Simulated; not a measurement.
Reactions of C$_{2}$H$_{13}$GaSi$_{3}$, SMILES `[SiH3]CC[SiH2][SiH2][GaH2]`.

Program: an electronic-structure code. Geometries: PBE0-D4/def2-TZVP. ΔE: electronic, gas phase. CCSD(T)/CBS adds triple-zeta CCSD(T) − MP2 to the extrapolated MP2 energy (def2 sets, frozen cores). This one scheme is used for every species. For Ga, Se outer-core shells are correlated without core-valence functions, which leaves a few kJ/mol of doubt a bond. Scalar relativity is left out up to krypton. Each species was taken in one conformer, which may not be the lowest. Close contacts that the SMILES don't draw, and that count in the energies: H···Ga 2.03 Å in `[SiH3]CC[SiH2][SiH2][GaH2]`; Ga···Cl 2.76 Å in `ClC[SiH2][GaH2]`; Ga···O 2.19 Å in `OP[SiH2][GaH2]`.

(1) Order these by ΔE at CCSD(T)/CBS, lowest first. (Estimate.)
A. `[SiH3]CC[SiH2][SiH2][GaH2]` + `CCl` → `[SiH3]CC[SiH2]Cl` + `C[SiH2][GaH2]`
B. `[SiH3]CC[SiH2][SiH2][GaH2]` + `[GaH3]` → `[SiH3][SiH2][GaH2]` + `[SiH3]C[CH2][GaH2]`
C. `[SiH3]CC[SiH2][SiH2][GaH2]` + `O[SiH2][AlH2]` → `[AlH2][SiH2][SiH2][GaH2]` + `O[SiH2]CC[SiH3]`
D. `[SiH3]CC[SiH2][SiH2][GaH2]` + `FCCl` → `F[SiH2]CC[SiH3]` + `ClC[SiH2][GaH2]`
E. `[SiH3]CC[SiH2][SiH2][GaH2]` + H₂Se → `[SiH3]CC[SeH]` + `[SiH3][SiH2][GaH2]`
F. `[SiH3]CC[SiH2][SiH2][GaH2]` + `OPO` → `OP[SiH2][GaH2]` + `O[SiH2]CC[SiH3]`
G. `[SiH3]CC[SiH2][SiH2][GaH2]` + `ClCCl` → `ClC[SiH2][GaH2]` + `[SiH3]CC[SiH2]Cl`

Largest T1 diagnostic: 0.014, for `[AlH2][SiH2][SiH2][GaH2]`.

## Answers

(1) D (-186.7 kJ/mol), G (-141.2 kJ/mol), A (-128.2 kJ/mol), F (-66.1 kJ/mol), C (-10.3 kJ/mol), B (+18.4 kJ/mol), E (+54.1 kJ/mol).

Wall-clock times of runs on species here (3 to 19 atoms): PBE0-D4/def2-TZVP relaxation (17 runs), 2.3 s to 3.2 min each on 2 to 4 threads, plus one NVIDIA H100 GPU for 4 of the runs; PBE0-D4/def2-TZVP vibrational analysis (15 runs), 4.5 s to 3.9 min each on 2 to 4 threads, plus one NVIDIA H100 GPU for 2 of the runs. They ran on various AMD EPYC, Arm Neoverse and Intel Xeon processors (where recorded). Some hosts and some GPUs were shared, and the program was a development build.
